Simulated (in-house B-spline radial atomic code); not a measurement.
Radial electron density of the lawrencium ion Lr⁵⁺, [Rn] 5f12. Method: scalar-relativistic (X2C) HSE06, spin-polarised, spherical fractional occupations, exact exchange averaged over the configuration, Fermi nucleus of rms radius 5.94651 fm. Calculated with an all-electron radial atomic-structure program (B-spline basis).

One-electron X2C: radii and densities carry no picture-change correction, so inner-shell <1/r> comes out high (for 1s by about 2 % at Z = 33, 5 % at 54, 10 % at 75, 30 % at 118) and <r> low.

Columns: r (bohr), 4πr²n(r) (electrons per bohr), bar.

```
0.000194    13.41 ###
0.000241    17.22 ####
0.000299    21.83 #####
0.000371    27.43 ######
 0.00046    34.17 #######
0.000571     42.3 #########
0.000708    51.91 ###########
0.000879    63.25 #############
 0.00109    76.24 ################
 0.00135    90.78 ###################
 0.00168      107 ######################
 0.00208    123.6 ##########################
 0.00258    140.1 #############################
  0.0032    154.9 ################################
 0.00398    166.3 ###################################
 0.00493    172.2 ####################################
 0.00612    171.1 ####################################
 0.00759      163 ##################################
 0.00942    150.1 ###############################
  0.0117    137.7 #############################
  0.0145    133.4 ############################
   0.018    143.4 ##############################
  0.0223    167.7 ###################################
  0.0277    196.3 #########################################
  0.0344    210.5 ############################################
  0.0426    199.1 ##########################################
  0.0529    173.4 ####################################
  0.0656    164.6 ##################################
  0.0814    186.5 #######################################
   0.101    206.1 ###########################################
   0.125    183.9 ######################################
   0.155    142.1 ##############################
   0.193    137.9 #############################
   0.239    155.7 #################################
   0.297    132.8 ############################
   0.368     81.9 #################
   0.457    57.83 ############
   0.567    57.36 ############
   0.704       49 ##########
   0.873    33.92 #######
    1.08    22.48 #####
    1.34    13.78 ###
    1.67     6.48 #
    2.07    2.099 
    2.57    0.411 
    3.18  0.04563 
    3.95 0.002221 
     4.9 4.685e-05
```

On this grid the curve has 4 maxima, near 0.00493, 0.0344, 0.101, 0.239 bohr.

The 5f down radial function P(r) = rR(r), positive near the nucleus:

```csv
r (bohr),P
0.0145,0.001195
0.0223,0.005136
0.0344,0.02055
0.0529,0.07167
0.0814,0.2068
0.125,0.4466
0.193,0.6172
0.297,0.2936
0.457,-0.5613
0.704,-1.128
1.08,-0.9014
1.67,-0.3916
2.57,-0.08678
3.95,-0.006756
```

Cost: the run behind this took 3.2 s of wall time on one thread (processor not recorded).
